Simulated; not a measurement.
Program: an electronic-structure code.

Input:

```yaml
crystal:
  periodic: [false, false, false]
  atoms:
    - { symbol: O, position_ang: [-1.0459, 1.2604, -0.9868] }
    - { symbol: Al, position_ang: [-0.0406, 0.8432, 0.4275] }
    - { symbol: Sb, position_ang: [0.5525, -1.6882, 0.8318] }
    - { symbol: Cl, position_ang: [-0.1418, -2.2976, -1.3382] }
    - { symbol: H, position_ang: [-2.0165, 1.2506, -0.6639] }
    - { symbol: H, position_ang: [0.5012, 1.9916, 1.4191] }
    - { symbol: H, position_ang: [2.2522, -1.428, 0.2648] }
basis:
  gaussian: { orbitals: def2-SVP }
hamiltonian:
  xc: hf
neb:
  order_check: false
  images: 5
  f_tol: 0.05
  max_iterations: 8
  final_atoms:
    - { symbol: O, position: [-1.0459, 1.2604, -0.9868] }
    - { symbol: Al, position: [-0.0406, 0.8432, 0.4275] }
    - { symbol: Sb, position: [0.5525, -1.6882, 0.8318] }
    - { symbol: Cl, position: [-0.1418, -2.2976, -1.3382] }
    - { symbol: H, position: [-2.0165, 1.2506, -0.6639] }
    - { symbol: H, position: [-0.36259, 1.64309, -1.59239] }
    - { symbol: H, position: [2.2522, -1.428, 0.2648] }
  initial_path: idpp
```

Launched with:

```bash
$ dft run input.yaml --threads 1 --pin off --max-ram 2048MiB --backend cpu --events-out ev --progress --plain --runs-dir out
```

**Question.** What happens when this is run?

**Answer.** The input was rejected before any iteration.

```
Error: 7 input errors — fix all and re-run
  1. invalid value for `neb.final_atoms`: atom 0 takes position alone, and under basis.gaussian position_ang alone
  2. invalid value for `neb.final_atoms`: atom 1 takes position alone, and under basis.gaussian position_ang alone
  3. invalid value for `neb.final_atoms`: atom 2 takes position alone, and under basis.gaussian position_ang alone
  4. invalid value for `neb.final_atoms`: atom 3 takes position alone, and under basis.gaussian position_ang alone
  5. invalid value for `neb.final_atoms`: atom 4 takes position alone, and under basis.gaussian position_ang alone
  6. invalid value for `neb.final_atoms`: atom 5 takes position alone, and under basis.gaussian position_ang alone
  7. invalid value for `neb.final_atoms`: atom 6 takes position alone, and under basis.gaussian position_ang alone
```

The run behind this (7 atoms in its input) lasted 0.04 s of wall time on one thread of Intel Xeon at 2.7 GHz. The host was shared with other jobs. The program was a development build.
